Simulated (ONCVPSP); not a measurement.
What one change does to a pseudopotential (americium (Am), ONCV)

| Quantity | Value |
| --- | --- |
| Element | Am |
| Generator | ONCVPSP 4.0.1 |
| Type | optimised norm-conserving Vanderbilt (ONCV) |
| Functional | PBE |
| Relativity | scalar-relativistic |
| Frozen core | [Xe] 4f14 |
| Valence charge | 27 |
| Reference configuration | 5d10 5f7 6s2 6p6 7s1.5 7p0.5 |
| Partial waves | 6s+7s: rc 1.75 bohr, ncon 3, nbas 7, qcut 5.3 1/bohr, 2 projectors; 6p+7p: rc 3.40 bohr, ncon 4, nbas 9, qcut 3.5 1/bohr, 2 projectors; 5d: rc 1.40 bohr, ncon 4, nbas 9, qcut 13.1 1/bohr, 2 projectors, debl 2.6 Ha; 5f: rc 1.45 bohr, ncon 4, nbas 9, qcut 11 1/bohr, 2 projectors, debl 3.1 Ha |
| Local potential | polynomial inside 1.10 bohr (lpopt 4, dvloc0 -1 Ha) |
| Core correction | none |

In the d channel the program set the typed energies aside and used -4.115, 0.250 Ha.

Change: p: qcut 5.

Cutoffs: the cutoffs (Ha) at which the residual kinetic energy of the hardest occupied pseudo-wave falls to 1 and 0.1 mHa per electron; they do not see the model core or the augmentation charge, which bear on the density cutoff. Errors are all-electron minus pseudo energies relative to the spin-unpolarised reference configuration.

Predict the effect on cutoff, ghosts and configuration errors.

The potential gets neither clearly harder nor softer (53 Ha and 61 Ha → 53 Ha and 61 Ha); both files keep a bound ghost (s); the lowest positive-energy flag moves from none to p at 0.7 eV; the number of tests with a reliable result goes from 4 to 2; the range in which the p phases agree widens (upper end 2.3 → at the end of the scan).

```csv
quantity,base,changed
"cutoff, loose",53 Ha,53 Ha
"cutoff, tight",61 Ha,61 Ha
loose cutoff by channel,"s 13 Ha, p 4.7 Ha, d 53 Ha, f 50 Ha","s 13 Ha, p 6.0 Ha, d 53 Ha, f 50 Ha"
bound ghosts,s,s
GHOST(+) flags under 300 eV,none,p at 0.7 eV
tests with a reliable result,4 of 4,2 of 4
"error for 5d10 5f7 6s2 6p6 7s2 7p0, meV [ΔE -1.50 eV]",+0.8,+1.1
"error for 5d10 5f7 6s2 6p6 7s1 7p0, meV [ΔE 4.89 eV]",-4.2,-3.5
s: phases at 1.78 bohr within 0.05 rad from the reference energy up to (Ha; the scan ends near 5),to the end of the scan,to the end of the scan
p: phases at 3.45 bohr within 0.05 rad from the reference energy up to (Ha; the scan ends near 5),2.3,to the end of the scan
d: phases at 1.42 bohr within 0.05 rad from the reference energy up to (Ha; the scan ends near 5),to the end of the scan,to the end of the scan
f: phases at 1.47 bohr within 0.05 rad from the reference energy up to (Ha; the scan ends near 5),to the end of the scan,to the end of the scan
```

 A true bound ghost makes a file unfit for plane-wave use even where its test errors are small: the radial tests pick states by their node count and pass the ghost by.

The phases are scanned on a grid, which can step over a narrow ghost, so a range of agreement may be shorter than given.

Run times: of two timed runs behind this, the shorter took 8.6 s of wall time and the longer 9.3 s, on one thread (processor not recorded).
